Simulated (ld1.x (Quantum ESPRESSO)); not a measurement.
K: PAW pseudisation with Wu–Cohen, scalar-relativistic reference atom.

ld1.x (Quantum ESPRESSO) 7.5 was run on this input:

```
&input
   title='K', zed=19., rel=1, dft='WC', iswitch=3,
   config='[Ar] 3d-2 4s1 4p0',
   nld=3, rlderiv=4.50, eminld=-2.0, emaxld=5.0, deld=0.02
 /
 &inputp
   pseudotype=3, lpaw=.true., tm=.true., lloc=-1, rcloc=2.30,
   nlcc=.true., new_core_ps=.true., rcore=3.10,
   which_augfun='PSQ', rmatch_augfun=2.30,
   file_pseudopw='K.UPF', file_wfcaegen='ae.wfc', file_wfcncgen='nc.wfc', file_beta='beta', file_chi='chi', file_wfcusgen='us.wfc'
 /
6
4S  1  0   1.00   0.00  2.25  2.95  0.0
4S  1  0   0.00   0.35  2.25  2.95  0.0
4P  2  1   0.00   0.00  3.05  4.15  0.0
4P  2  1   0.00   2.10  3.05  4.15  0.0
3D  3  2  -2.00   0.20  2.60  3.60  0.0
3D  3  2  -2.00   2.50  2.60  3.60  0.0
 &test
   configts(1)='4s1 4p0'
 /
```

Command:

```bash
ld1.x < K.in > K.out
```

Resulting log (shortened: banner, matrices, multipoles, cross overlaps and the repeated all-electron block are left out):

```
[... start of the log left out ...]
     s(3P/3P) =  1.000000  <r> =   1.4327  <r2> =    2.4415  r(max) =   1.1538
     s(4S/4S) =  1.000000  <r> =   5.0691  <r2> =   29.6530  r(max) =   4.2869
     s(4P/4P) =  1.000000  <r> =   7.1248  <r2> =   59.1985  r(max) =   5.7148

     ------------------------ End of All-electron run ------------------------

     --------------------- Generating PAW atomic setup --------------------

      Generating local potential from pseudized AE potential:
      Matching radius rcloc =   2.3000

      Local pseudo, rcloc= 2.295 Estimated cut-off energy=     4.77 Ry

      Computing core charge for nlcc:

       r > 3.14 : true rho core
      Core charge pseudized with two Bessel functions
      Integrated core pseudo-charge :   2.77
      Wfc-us  4S rcutus= 2.946  Estimated cut-off energy=    13.70 Ry
      Wfc-us  4S rcutus= 2.946  Estimated cut-off energy=     5.20 Ry
      Wfc-us  4P rcutus= 4.181  Estimated cut-off energy=     9.68 Ry
      Wfc-us  4P rcutus= 4.181  Estimated cut-off energy=     9.37 Ry
      Wfc-us  3D rcutus= 3.599  Estimated cut-off energy=     9.06 Ry
      Wfc-us  3D rcutus= 3.599  Estimated cut-off energy=    11.69 Ry

     Required augmentation: PSQ   radius:    2.300000

     Q pseudized with Bessel functions
     Expected ecutrho=      75.1954 due to l1=  2   l2=  2

 %%%%%%%%%%%%%%%%%%%%%%%%%%%%%%%%%%%%%%%%%%%%%%%%%%%%%%%%%%%%%%%%%%%%%%%%%%%%%%
     Error in routine new_paw_hamiltonian (1):
     negative rho
 %%%%%%%%%%%%%%%%%%%%%%%%%%%%%%%%%%%%%%%%%%%%%%%%%%%%%%%%%%%%%%%%%%%%%%%%%%%%%%

     stopping ...
```

The run stopped because the spherical valence density built from the smooth waves and the augmentation charge turned negative at some radius.

The run took about 0.15 s on one core of a shared server CPU.
